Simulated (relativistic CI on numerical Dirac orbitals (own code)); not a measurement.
# Calculated levels, Og60+

These numbers are calculated, not measured: Dirac-Coulomb-Breit CI, separate exchange-only KLI orbitals for each configuration, model QED, unscaled Slater integrals (own radial code, finite nucleus).

CI space (outside the closed core [Ar] 3d10): 4s²4p⁶4d¹⁰4f¹², 4s²4p⁶4d⁹4f¹³, 4s²4p⁶4d¹⁰4f¹¹5s, 4s²4p⁶4d⁸4f¹⁴, 4s²4p⁶4d¹⁰4f¹⁰5s², 4s²4p⁵4d¹⁰4f¹³, 4s²4p⁶4d¹⁰4f¹¹5p, 4s²4p⁶4d¹⁰4f¹⁰5s5p, 4s²4p⁶4d⁹4f¹²5s, 4s²4p⁶4d⁸4f¹³5s, 4s²4p⁴4d¹⁰4f¹⁴, 4s4p⁶4d¹⁰4f¹³, 4s²4p⁶4d¹⁰4f¹¹5f, 4s²4p⁵4d¹⁰4f¹¹5s², 4p⁶4d¹⁰4f¹⁴, 4s4p⁶4d⁹4f¹⁴. Levels of other configurations are missing.

The lowest level is 4s²4p⁶4d¹⁰4f¹² ³H6, with 91 % of that term; Hund's rules for 4s²4p⁶4d¹⁰4f¹² give ³H with J = 6, in agreement.

```csv
No.,Configuration,Term,J,E (10³ cm⁻¹),%,Landé g,Lifetime (s)
1,4s²4p⁶4d¹⁰4f¹²,³H,6,0.0,91,1.141,
2,4s²4p⁶4d¹⁰4f¹²,³F,4,17.9,60,1.132,1.27e+04
3,4s²4p⁶4d¹⁰4f¹²,¹D,2,92.2,52,1.091,3.85e+00
4,4s²4p⁶4d¹⁰4f¹²,³P,0,213.5,53,,1.12e-01
5,4s²4p⁶4d¹⁰4f¹²,³H,5,405.7,100,1.022,6.05e-07
6,4s²4p⁶4d¹⁰4f¹²,¹G,4,430.0,39,1.032,1.44e-06
7,4s²4p⁶4d¹⁰4f¹²,³F,3,437.0,100,1.072,7.66e-07
8,4s²4p⁶4d¹⁰4f¹²,³P,2,501.8,57,1.149,1.06e-06
9,4s²4p⁶4d¹⁰4f¹²,¹I,6,512.6,91,1.003,2.95e-06
10,4s²4p⁶4d¹⁰4f¹²,³P,1,546.0,100,1.490,1.01e-06
11,4s²4p⁶4d¹⁰4f¹²,³H,4,833.1,72,0.851,4.41e-07
12,4s²4p⁶4d¹⁰4f¹²,³F,2,894.7,46,0.892,4.25e-07
13,4s²4p⁶4d¹⁰4f¹²,¹S,0,1044.7,53,,3.20e-07
14,4f¹¹(4I°)5s,⁵I°,8,4024.3,73,1.203,
15,4f¹¹(4I°)5s,³I°,7,4052.6,54,1.095,1.20e-07
16,4f¹¹(2G°)5s,³G°,5,4082.4,47,1.227,9.33e-08
17,4f¹¹(4F°)5s,³F°,4,4098.8,25,1.045,6.48e-08
18,4f¹¹(2H°)5s,³H°,6,4105.6,49,1.208,2.93e-08
19,4f¹¹(2P°)5s,³P°,2,4124.4,40,1.377,1.43e-08
20,4f¹¹(4G°)5s,³G°,5,4124.9,29,1.059,2.79e-08
21,4f¹¹(2D°)5s,³D°,1,4131.7,41,0.917,1.04e-08
22,4f¹¹(2D°)5s,³D°,3,4192.0,61,1.291,1.27e-08
23,4f¹¹(2D°)5s,³D°,2,4202.5,35,1.007,1.73e-08
24,4f¹¹(2F°)5s,³F°,4,4229.6,52,1.253,6.51e-07
25,4f¹¹(2F°)5s,¹F°,3,4243.2,28,1.032,2.69e-08
26,4f¹¹(4I°)5s,⁵I°,7,4432.7,73,1.145,2.84e-07
27,4f¹¹(4I°)5s,⁵I°,6,4445.5,48,1.025,3.69e-07
28,4f¹¹(4F°)5s,⁵F°,5,4486.1,39,1.146,8.15e-08
29,4f¹¹(2H°)5s,³H°,4,4489.7,32,1.010,9.39e-08
30,4f¹¹(2H°)5s,³H°,6,4497.0,40,1.180,4.94e-08
```

Energies count from the lowest computed level; ° marks odd parity; lifetimes are radiative, by E1, M1, E2, M2 decay to levels of this space only; some are left blank where a channel outside the calculation adds to the decay or the decay crosses a small, uncertain gap. Percentages are summed over parent terms; the parents shown are those of the largest component, closed shells are left out there.

The mean weight of the leading LS term, summed over parents, in these 30 levels is 56 %, and that of the leading jj configuration (from the same eigenvectors) 99 %, so jj coupling describes them better and the LS labels are nominal.

At this charge energies of transitions that change n are usually good to better than 1 %, and those within a shell (Δn = 0) to a few per cent.

LS names give the leading component of a level, which can be under half, so a name can repeat, a term be missing and a line seem to break the LS rules.

Cost: the calculation behind this took 2.8 s (wall time) on one thread (processor not recorded).
